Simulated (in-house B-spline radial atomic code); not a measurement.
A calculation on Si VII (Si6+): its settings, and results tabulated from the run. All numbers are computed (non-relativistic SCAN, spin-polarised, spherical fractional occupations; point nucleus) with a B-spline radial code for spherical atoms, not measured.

Command:
```bash
python run_scf.py task.json out
```
Settings:
```
Z                14
configuration    [He] 2s2 2p4
hamiltonian      nr
method           scan,scan
spin_polarised   True
```

Output (hartree, bohr):
```
 radial grid: 39 intervals, B-splines of order 8, outer radius 5.9701 bohr

 iter        energy (Eh)    residual
    1        -271.836366    3.01e-02
    2        -271.837749    1.27e-03
    3        -271.837752    6.47e-04
    4        -271.837753    3.37e-04
    5        -271.837753    1.97e-05
    6        -271.837753    4.58e-06
    7        -271.837753    2.51e-07
    8        -271.837753    4.34e-09

 total energy                      -271.83775
 kinetic                             271.5835
 electron-nucleus                   -606.4372
 Hartree                              80.0149
 exchange-correlation                -16.9990

 orbital      occ     eigenvalue          <r>       <r^2>       <1/r>       r_max
 1s up      1.000       -71.8626     0.111609   0.0167594       13.57       0.073
 1s down    1.000       -71.6666     0.111248    0.016638      13.601     0.07292
 2s up      1.000       -10.2153     0.530185    0.331793     2.76638      0.4388
 2s down    1.000        -9.8736     0.537087    0.340737     2.71831      0.4421
 2p up      3.000        -8.6959     0.481526    0.285321     2.67639      0.3663
 2p down    1.000        -8.2802     0.491514      0.2981      2.6321       0.372
```

The calculation behind this needed 0.08 s on one thread (processor not recorded).
